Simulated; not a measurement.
Species: Se4+. Configuration: [Ar] 3d10 4s2 (the NIST ground configuration). All-electron calculation, scalar-relativistic Kohn-Sham, MS2 meta-GGA, spin-polarised, spherical densities, finite nucleus; meta-GGA in the generalised Kohn-Sham scheme; Fermi nuclear charge, rms radius 4.14 fm. Program: a radial shooting solver on a logarithmic mesh with Libxc functionals.

Local quantities along the radius. ELF = 1/(1 + alpha^2) is the electron localisation function; alpha = (tau - tau_W)/tau_unif compares the Pauli kinetic energy density with that of the uniform gas (summed over spins). tau is taken from the large components.

```
   r/bohr * ELF (the largest magnitude, 1, reaches the edge; | marks zero)
 0.002501 |                                                      *
  0.00323 |                                                      *
 0.004207 |                                                      *
 0.005477 |                                                      *
 0.007132 |                                                      *
 0.009287 |                                                      *
  0.01209 |                                                      *
  0.01562 |                                                      *
  0.02034 |                                                      *
  0.02649 |                                                    *
  0.03449 |                                                *
  0.04491 |                                   *
  0.05848 |                  *
  0.07554 |                *
  0.09836 |                            *
   0.1281 |                                         *
   0.1668 |                                          *
   0.2172 |                           *
   0.2828 |            *
   0.3653 |                        *
   0.4756 |                                        *
   0.6193 |                                         *
   0.8064 |                               *
     1.05 |              *
    1.356 |           *
    1.766 |                             *
      2.3 |                                              *
    2.995 |                                                 *
      3.9 |                                               *
    5.078 |                                *
```

On this mesh the ELF has minima near r = 0.066, 0.28, 1.2 bohr, which separate the shells, and maxima near 0.0017 (1.00), 0.15 (0.79), 0.54 (0.78), 3.0 (0.91).

Timing: the run behind this took 0.22 s of wall time on one thread (processor not recorded).
